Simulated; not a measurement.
The californium ion Cf3+, 95 electrons, occupied as [Rn] 5f8.5 7s0.5 (fractional occupations, a model configuration). All-electron calculation, scalar-relativistic Kohn-Sham, r2SCAN, spin-unpolarised, spherical densities, finite nucleus; meta-GGA in the generalised Kohn-Sham scheme; Fermi nuclear charge, rms radius 5.84 fm (estimated from 0.836 A^(1/3) + 0.57 fm). Program: a radial shooting solver on a logarithmic mesh with Libxc functionals.

Radial electron density D(r) = 4 pi r^2 rho(r):

r (bohr),D(r) (e/bohr)
0.002139,71.77
0.002946,95.54
0.004025,119.1
0.005543,138.0
0.007634,144.8
0.01051,137.4
0.01436,126.7
0.01978,134.1
0.02724,169.1
0.03751,196.4
0.05124,176.9
0.07057,155.9
0.09718,186.0
0.1338,170.8
0.1828,121.7
0.2518,141.0
0.3467,104.9
0.4775,52.35
0.6523,46.80
0.8983,29.75
1.237,16.50
1.704,7.858
2.328,2.152
3.205,0.3905
4.414,0.06461
6.079,0.003954

D(r) has 4 maxima, at r = 0.00751, 0.0384, 0.109, 0.264 bohr, and minima at 0.0156, 0.0683, 0.190 bohr, inside which lie 1.82, 10.79, 30.27 electrons.

Timing: the calculation behind this took 0.18 s (wall time) on one thread (processor not recorded).
